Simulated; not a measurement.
Task: Neutral fermium: order these configurations by energy. All-electron calculation, scalar-relativistic Kohn-Sham, LDA (Slater exchange, Perdew-Wang correlation), spin-polarised, spherical densities, finite nucleus; Fermi nuclear charge, rms radius of each element as measured or else 0.836 A^(1/3) + 0.57 fm. Program: a radial shooting solver on a logarithmic mesh with Libxc functionals. Open shells are filled with parallel spins first. [Rn] 5f11 6d1 7s2; [Rn] 5f11 7s2 7p1; [Rn] 5f12 6d1 7s1; [Rn] 5f12 7s1 7p1; [Rn] 5f12 7s2; [Rn] 5f13 7s1.

Result: From the lowest, in eV above it: [Rn] 5f12 7s2 0.000; [Rn] 5f13 7s1 1.143; [Rn] 5f12 6d1 7s1 3.028; [Rn] 5f12 7s1 7p1 3.052; [Rn] 5f11 6d1 7s2 5.390; [Rn] 5f11 7s2 7p1 6.576.

Run times: 6 timed runs behind this took 0.76 to 7.1 s of wall time each (median 0.78 s), on one thread (processor not recorded).
